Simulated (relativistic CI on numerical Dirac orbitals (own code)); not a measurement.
# Md⁷³⁺: sensitivity of the levels to the model

Base calculation: Dirac-Coulomb-Breit CI, separate exchange-only KLI orbitals for each configuration, model QED (radiative potential, 1s self-energy scaled to tabulated hydrogen-like ionisation energies), unscaled Slater integrals.

Configuration list (outside the closed core [Ne]): 3s2.3p6.3d10, 3s2.3p6.3d9.4s, 3s2.3p6.3d9.4p, 3s2.3p6.3d9.4d, 3s2.3p5.3d10.4s, 3s2.3p6.3d9.4f, 3s2.3p6.3d8.4s2, 3s2.3p5.3d10.4p, 3s2.3p6.3d8.4s.4p, 3s2.3p5.3d10.4d, 3s2.3p6.3d9.5s, 3s2.3p6.3d8.4s.4d, 3s2.3p6.3d8.4p2, 3s2.3p5.3d10.4f, 3s2.3p5.3d9.4s2, 3s.3p6.3d10.4s. Levels of other configurations are missing.

Variants: (1) valence Slater integrals scaled by 0.9; (2) one mean potential for all configurations; (3) non-relativistic limit. Shifts of the energy above 3s2.3p6.3d10 1S_0, in eV, for the lowest level and the first level of each name with at least 55 % of one term (blank where a level changes its place among those of its configuration and J or its character, or is not in the variant):

| Level | Base | Δ(1) | Δ(2) | Δ(3) |
| --- | --- | --- | --- | --- |
| 3s2.3p6.3d10 1S_0 | 0.00 | 0.00 | 0.00 | 0.00 |
| 3s2.3p6.3d9.4s 3D_3 | 3281.30 | +0.19 | -1.83 | +783.35 |
| 3s2.3p6.3d9.4s 1D_2 | 3284.51 | -0.11 | -1.83 |  |
| 3s2.3p6.3d9.4s 3D_1 | 3574.86 | +0.15 | -1.73 | +489.79 |
| 3s2.3p6.3d9.4s 3D_2 | 3576.60 | -0.07 | -1.72 |  |
| 3s2.3p6.3d9.4p 3F°_2 | 3746.30 | +0.31 | -1.82 | +447.25 |
| 3s2.3p6.3d9.4p 3F°_4 | 4000.04 | +0.32 | -1.87 | +193.52 |
| 3s2.3p6.3d9.4p 1P°_1 | 4003.98 | +0.15 | -1.86 | +198.33 |
| 3s2.3p6.3d9.4p 3D°_3 | 4008.24 | -0.47 | -1.85 |  |
| 3s2.3p5.3d10.4s 3P°_2 | 4168.24 | -0.10 | -2.42 | +439.27 |
| 3s2.3p5.3d10.4s 1P°_1 | 4174.04 | -0.68 | -2.41 |  |
| 3s2.3p6.3d9.4p 3P°_0 | 4289.32 | +0.80 | -1.71 | -101.30 |
| 3s2.3p6.3d9.4d 3G_5 | 4344.57 | +0.53 | -2.04 | +65.62 |
| 3s2.3p6.3d9.4d 3D_3 | 4351.34 | -0.05 | -2.03 | +62.34 |

At this charge energies of transitions that change n are usually good to better than 1 %, and those within a shell (Δn = 0) to a few per cent.

Ionisation energy from the two ground configurations alone: base 9434.11 eV. The NIST ASD value (theoretical) is 9430 eV.

LS names give the leading component of a level, which can be under half, so a name can repeat, a term be missing and a line seem to break the LS rules.

Timing: 4 timed runs behind this took 0.29 to 0.63 s of wall time each, on one thread (processor not recorded).
